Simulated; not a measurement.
The fermium ion Fm+, 99 electrons, occupied as [Rn] 5f11 7s2 (not the ground configuration). Method: Dirac Kohn-Sham, PBE, spin-unpolarised, spherical densities, point nucleus; open shells are shared between the two j in proportion to 2j + 1; computed with a radial shooting solver on a logarithmic mesh with Libxc functionals.

X-ray form factor f0, the Fourier transform of the density (f0(0) = 99):

sin(theta)/lambda (1/angstrom),f0 (electrons)
0.05,97.701
0.1,94.351
0.15,89.973
0.2,85.258
0.25,80.511
0.3,75.892
0.4,67.471
0.5,60.437
0.6,54.670
0.8,45.821
1,39.275
1.25,33.013
1.5,27.982
2,20.402

Cost: the run behind this took 0.31 s (wall time) on one thread (processor not recorded).
